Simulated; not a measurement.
All-electron atom: Ra LI in [Kr] 5s2 (not the ground configuration). Method: Dirac Kohn-Sham, BLYP, spin-unpolarised, spherical densities, finite nucleus; Fermi nuclear charge, rms radius 5.7211 fm; computed with a radial shooting solver on a logarithmic mesh with Libxc functionals.

Normalised radial functions P(r) = r R(r) (large component), r in bohr:

r	4d3/2	4d5/2
0.001384	0.0003	0.0001
0.002015	0.0007	0.0002
0.002935	0.0017	0.0007
0.004309	0.0041	0.0021
0.006275	0.0100	0.0061
0.00914	0.0245	0.0169
0.01342	0.0606	0.0460
0.01954	0.1424	0.1162
0.02869	0.3191	0.2763
0.04179	0.6314	0.5735
0.06086	1.0523	0.9975
0.08936	1.3099	1.3022
0.1301	0.8240	0.9014
0.1911	-0.6617	-0.5375
0.2783	-1.9474	-1.8953
0.4053	-1.6025	-1.6460
0.595	-0.4649	-0.5007
0.8667	-0.0377	-0.0427
1.262	-0.0005	-0.0006

4d3/2 (empty): eigenvalue -2812.3 eV, 1 radial node at r = 0.164 bohr, <r> = 0.318 bohr, 90 % of the charge inside 0.463 bohr. 4d5/2 (empty): eigenvalue -2762.1 eV, 1 radial node at r = 0.169 bohr, <r> = 0.325 bohr, 90 % of the charge inside 0.472 bohr.

Time and hardware: the run behind this took 0.11 s of wall time on one thread (processor not recorded).
